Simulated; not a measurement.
One start relaxed at several levels (unnamed code in def2-TZVP; the program runs unrestricted): CrS, multiplicity 3.

```xyz
2

Cr     0.0137    -0.0372    -1.1219
S     -0.0137     0.0372     1.1219
```
Charge 0, spin multiplicity 3.

Bonds are judged by distance (1.2 times the sum of covalent radii, 1.32 for bridging hydrogen, 1.5 where pieces are held stiffly; atoms across a flat four-ring of two O, N, S or halogen bridges, and doubly bridged s-block atoms, are not joined).

The multiplicity alone is fixed; the levels may sit in different spatial states. CCSD(T) was run as well and is left out as doubtful (T1 = 0.086).

```json
[
 {"level": "PBE", "first stationary point": "minimum", "lowering from it (kcal/mol)": "0.0", "final structure": "same bonds", "point group": "C∞v", "Cr–S bonds (Å)": "1.997", "lowest mode (cm⁻¹)": "532", "rough cost (core-s, shared machine)": "80"},
 {"level": "r2SCAN", "first stationary point": "minimum", "lowering from it (kcal/mol)": "0.0", "final structure": "same bonds", "point group": "C∞v", "Cr–S bonds (Å)": "2.021", "lowest mode (cm⁻¹)": "510", "rough cost (core-s, shared machine)": "200"},
 {"level": "B3LYP (VWN5)", "first stationary point": "minimum", "lowering from it (kcal/mol)": "0.0", "final structure": "same bonds", "point group": "C∞v", "Cr–S bonds (Å)": "2.013", "lowest mode (cm⁻¹)": "495", "rough cost (core-s, shared machine)": "100"},
 {"level": "PBE0", "first stationary point": "minimum", "lowering from it (kcal/mol)": "0.0", "final structure": "same bonds", "point group": "C∞v", "Cr–S bonds (Å)": "2.017", "lowest mode (cm⁻¹)": "459", "rough cost (core-s, shared machine)": "100"}
]
```

PBE: At this level the state lies 22.8 kcal/mol above the end found at multiplicity 5, a state with doubts of its own.
PBE: <S²> is 2.72 against 2.00 for a pure state, so the energy is that of a mixture of spin states.
r2SCAN: At this level the state lies 31.2 kcal/mol above the end found at multiplicity 5, a state with doubts of its own.
r2SCAN: <S²> is 3.08 against 2.00 for a pure state, so the energy is that of a mixture of spin states.
B3LYP (VWN5): At this level the state lies 26.0 kcal/mol above the end found at multiplicity 5, a state with doubts of its own.
B3LYP (VWN5): <S²> is 2.88 against 2.00 for a pure state, so the energy is that of a mixture of spin states.
PBE0: At this level the state lies 33.4 kcal/mol above the end found at multiplicity 5, a state with doubts of its own.
PBE0: <S²> is 3.09 against 2.00 for a pure state, so the energy is that of a mixture of spin states.
